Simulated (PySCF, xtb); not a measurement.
Al(Cl)2(Me)(NH3) (CH₆AlCl₂N), SMILES N.[CH3][Al]([Cl])[Cl] (of its parts, which are bonded in the computed structure), neutral, multiplicity 1.

Harmonic wavenumbers (cm⁻¹) from GFN2-xTB run with xtb at its own minimum, in rising order: 76, 95, 99, 107, 123, 133, 172, 317, 393, 401, 414, 532, 584, 635, 644, 1210, 1342, 1473, 1483, 1484, 1487, 2945, 2956, 2968, 3387, 3410, 3418.

### Question
What does PySCF 2.14.0 with PBE0-D3(BJ)/def2-SVP give at its own minimum? (An estimate is asked for; the answer gives what the named calculation found.)

### Answer
82, 110, 126, 134, 160, 166, 193, 408, 456, 507, 587, 619, 667, 721, 724, 1212, 1219, 1423, 1430, 1608, 1623, 3043, 3142, 3146, 3481, 3607, 3621. Paired by order, the mean absolute difference is 88 cm⁻¹ and the zero-point energies are 46.2 and 48.9 kcal/mol.
